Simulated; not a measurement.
Problem. Numerical settings for neutral bohrium, [Rn] 5f14 6d5 7s2. Calculated with a radial shooting solver on a logarithmic mesh with Libxc functionals: scalar-relativistic Kohn-Sham, BLYP, spin-polarised, spherical densities, finite nucleus; open shells are filled with parallel spins first (spin-orbit coupling, left out, can overturn this in heavy ions); Fermi nuclear charge, rms radius 5.97 fm (estimated from 0.836 A^(1/3) + 0.57 fm). The defaults (mesh step 0.008 in ln r, mesh end at 40 bohr or more with all orbitals vanishing there, Anderson mixing 0.5 over 9 steps, residual threshold near 1e-9 with the energy settled to 1e-9 hartree or 1e-11 of itself, here a cap of 77 iterations) give E = -41481.440 hartree and 6d at -4.974 eV in 14 iterations. Run on one thread of a shared host, so times are rough (Arm Neoverse V1): 0.38 s of CPU time, 0.38 s wall, 14 iterations on 2440 mesh points. One setting is changed at a time: mesh step in ln r 0.012; mesh step in ln r 0.005; mesh step in ln r 0.08; mesh end (bohr) 2; mesh end (bohr) 12; residual threshold 0.001; residual threshold 1e-16; mixing 0.2; linear mixing, mixing 0.2; linear mixing, mixing 1; mixing history 20; iteration cap 3. Which runs fail to converge, and which converge to a wrong energy?

Solution. Not converged within the cap: mesh step in ln r 0.08; residual threshold 1e-16; linear mixing, mixing 0.2; linear mixing, mixing 1; iteration cap 3. Settled on a wrong energy, with an occupied level pushed above zero by the early mesh end: mesh end (bohr) 2 (+23.1 hartree). Apart from these: no run marked as converged misses the energy by more than 1 mhartree.
